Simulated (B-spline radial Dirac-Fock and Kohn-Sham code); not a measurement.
# The free nobelium atom: differential elastic cross section for electrons at 100 eV

The computed values come from a radial atomic solver: relativistic (Dirac) partial waves in the static field of the Dirac-Fock atom with Furness-McCarthy exchange, without polarisation or absorption potentials. Below a few hundred eV the neglected polarisation potential matters, most of all at small angles.

Input file task.json (cfg lists n, l and occupation; rrms is the nuclear radius in fm):

```json
{"items": [{
  "Z": 102,
  "q": 0,
  "cfg": [[1, 0, 2], [2, 0, 2], [2, 1, 6], [3, 0, 2], [3, 1, 6], [3, 2, 10], [4, 0, 2], [4, 1, 6], [4, 2, 10], [4, 3, 14], [5, 0, 2], [5, 1, 6], [5, 2, 10], [5, 3, 14], [6, 0, 2], [6, 1, 6], [7, 0, 2]],
  "A": 259,
  "rrms": 5.8989,
  "do": "elastic",
  "energies": [[100, 0]],
  "theta": [0, 1, 2, 3, 5, 7, 10, 15, 20, 25, 30, 40, 50, 60, 70, 80, 90, 100, 110, 120, 130, 140, 150, 160, 170, 180]
}]}
```

Command: `python xray2_run.py task.json out`

```csv
θ (°),dσ/dΩ (a₀²/sr),Sherman function
0,156,0.000
1,155,0.001
2,152,0.002
3,146,0.003
5,131,0.005
7,111,0.008
10,80.4,0.013
15,38.9,0.025
20,15.7,0.042
25,5.10,0.063
30,1.14,0.037
40,0.431,-0.534
50,0.861,-0.243
60,0.386,-0.185
70,0.0643,0.716
80,0.195,0.384
90,0.201,0.076
100,0.0914,-0.844
110,0.443,-0.289
120,1.12,-0.090
130,1.18,-0.025
140,0.385,0.043
150,0.0803,0.053
160,1.59,-0.021
170,4.18,-0.009
180,5.48,0.000
```

The total elastic cross section is 30.8 a₀², the first transport cross section 9.04 a₀² and the second, weighted with (3/2) sin²θ, 7.04 a₀². The mean deflection is ⟨1 − cos θ⟩ = 0.293, and 15 % of the collisions scatter beyond 90°.

On this grid of angles the cross section has minima near 40°, 70°, 100°, 150°, from interference among the few low partial waves with large phase shifts.

Phase shifts modulo π (rad) for κ = −1 to −5: 0.274, 0.676, 0.878, 0.391, 1.154.
